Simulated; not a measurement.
Reactions of FH5OSi2 (`O[SiH](F)[SiH3]`).

Computed with an electronic-structure code on PBE0-D4/def2-TZVP structures; ΔE is electronic, products minus reactants. CCSD(T)/CBS is the MP2 limit (def2-TZVPP, def2-QZVPP) plus CCSD(T) − MP2 in def2-TZVPP, frozen cores. This one scheme is used for every species. DFT in def2-TZVPP. B3LYP here is the variant with VWN-RPA as its local correlation; programs differ in this. No spin–orbit coupling; open shells (•) take unrestricted orbitals. def2 core potentials past Kr. For Ge, In, Se, Te outer-core shells are correlated without core-valence functions, which leaves a few kJ/mol of doubt a bond. Scalar relativity is left out up to krypton. Each species was taken in one conformer, which may not be the lowest.

```
                                                                         reaction  CCSD(T)/CBS(def2) (eV)
`O[SiH](F)[SiH3]` + `[OH][In]([OH])[SH]` → `[OH][In]([SH])[O][SiH3]` + `O[SiH2]F`                       ?
                                `O[SiH](F)[SiH3]` + H₂S → `F[SiH]([SiH3])S` + H₂O                    0.38
      `O[SiH](F)[SiH3]` + `[NH2][GeH2][OH]` → `[OH][GeH2][NH][SiH3]` + `O[SiH2]F`                   -0.77
                   `O[SiH](F)[SiH3]` + `[OH][GeH3]` → `O[SiH](F)[O][GeH3]` + SiH₄                   -1.62
                                `O[SiH](F)[SiH3]` + CH₄ → `C[SiH](O)[SiH3]` + H–F                       ?
                           `O[SiH](F)[SiH3]` + H₂Se → `O[SiH]([SiH3])[SeH]` + H–F                       ?
                  `O[SiH](F)[SiH3]` + `F[C](F)F`• → `O[SiH](F)[SiH2]`• + `FC(F)F`                   -0.89
                             `O[SiH](F)[SiH3]` + `CCN` → `CCN[SiH3]` + `O[SiH2]F`                   -0.59
           `O[SiH](F)[SiH3]` + `CN[SiH](O)O` → `CN([SiH3])[SiH](O)O` + `O[SiH2]F`                   -0.63
      `O[SiH](F)[SiH3]` + `[CH3][AlH][TeH]` → `[CH3][AlH][Te][SiH3]` + `O[SiH2]F`                   -0.79
```

Problem. Fill in the missing values. (Estimate.)

Solution. Computed: `O[SiH](F)[SiH3]` + `[OH][In]([OH])[SH]` → `[OH][In]([SH])[O][SiH3]` + `O[SiH2]F`: -1.22 eV; `O[SiH](F)[SiH3]` + CH₄ → `C[SiH](O)[SiH3]` + H–F: +1.56 eV; `O[SiH](F)[SiH3]` + H₂Se → `O[SiH]([SiH3])[SeH]` + H–F: +0.75 eV.

Largest T1 diagnostic: 0.016, for `[OH][In]([OH])[SH]`.

Wall times of runs on species here (2 to 15 atoms): PBE0-D4/def2-TZVPP single point (26 runs), 0.15 to 10 s each on 2 to 4 threads, plus one NVIDIA H100 GPU for one of the runs; MP2/def2-QZVPP single point (18 runs), 4.1 to 50 s each on 2 to 4 threads, plus one NVIDIA H100 GPU for one of the runs; PBE0-D4/def2-TZVP relaxation (26 runs), 0.6 s to 7.6 min each on 2 to 4 threads, plus one NVIDIA H100 GPU for one of the runs; CCSD(T)/def2-TZVPP single point (26 runs), 0.25 s to 4.3 min each on 2 to 4 threads, plus one NVIDIA H100 GPU for one of the runs. They ran on various AMD EPYC, Arm Neoverse and Intel Xeon processors (where recorded). Some hosts and some GPUs were shared, and the program was a development build.
